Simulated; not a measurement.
Total energies of cis-Sn(NCMe)2Cl4 (C₄H₆Cl₄N₂Sn) from the program at PBE-D4/def2-TZVP, gas phase (1 Eh = 27.2114 eV = 2625.5 kJ/mol). The reference geometry is relaxed at PBE-D4/def2-SVP.

```xyz
17

Sn   -0.927    0.159    0.816
N    -0.210   -1.539   -0.839
C    -0.651   -2.567   -1.180
C    -1.262   -3.828   -1.546
H    -2.177   -3.947   -0.929
H    -0.574   -4.672   -1.341
H    -1.543   -3.833   -2.617
Cl   -1.292    2.003    2.299
N     1.070    1.405    0.107
C     1.646    2.399    0.315
C     2.313    3.648    0.618
H     1.727    4.171    1.402
H     2.367    4.291   -0.282
H     3.337    3.462    0.998
Cl   -2.765   -1.321    1.249
Cl    0.722   -0.991    2.108
Cl   -1.783    1.159   -1.179
```

```
                 state                    geometry  energy (Eh)
      charge 0 singlet                   reference  -2319.88971
      charge 1 doublet                   reference  -2319.55815
      charge 1 doublet  relaxed at PBE-D4/def2-SVP  -2319.57326
free Sn atom (triplet)                           –   -214.24935
 free N atom (quartet)                           –    -54.53214
 free C atom (triplet)                           –    -37.79597
 free H atom (doublet)                           –     -0.49962
free Cl atom (doublet)                           –   -459.95840
```

In the def2 sets Sn takes a core potential; there is no spin–orbit coupling. Single mean-field runs in def2-TZVP are fitted with def2-universal-jkfit.

**Question.** Work out the vertical ionisation energy to the doublet.

**Answer.** E(charge 1 doublet) − E(charge 0 singlet) = -2319.55815 − (-2319.88971) = 0.33156 Eh = 9.02 eV. For comparison, −ε of the highest occupied level is 6.64 eV at this level, 2.38 eV less.

**Question.** How much does the charge 1 doublet relax, and what is the adiabatic ionisation energy?

**Answer.** Relaxation: -2319.55815 − (-2319.57326) = 0.01511 Eh = 0.41 eV. Adiabatic ionisation energy: 0.31645 Eh = 8.61 eV, without zero-point energy. 

**Question.** What is the binding energy per atom against free atoms?

**Answer.** Atoms: 1 × (-214.24935) + 2 × (-54.53214) + 4 × (-37.79597) + 6 × (-0.49962) + 4 × (-459.95840) = -2317.32883 Eh. Binding: -2317.32883 − (-2319.88971) = 2.56088 Eh = 69.69 eV, or 4.10 eV for each of 17 atoms (no zero-point energy, no counterpoise term).

At PBE-D4/def2-TZVP the gap within one spin of the charge 1 doublet nearly closes, so an electron or hole may be smeared out by delocalisation error. At PBE-D4/def2-TZVP the gap within one spin of the relaxed charge 1 doublet nearly closes, so an electron or hole may be smeared out by delocalisation error.

Time and hardware: 3 timed runs behind this (PBE-D4/def2-TZVP single point; inputs of 17 atoms) took 6 to 7.5 s of wall time each, on one NVIDIA H100 GPU, with 2 threads of AMD EPYC 7R13. Launch command: `dft run in.yaml --threads 2 --pin off --events-out ev --progress --plain --max-ram 32768MiB --backend cuda --devices 0, --max-vram 18GiB`. The hosts and some GPUs were shared with other jobs. The program was a development build.
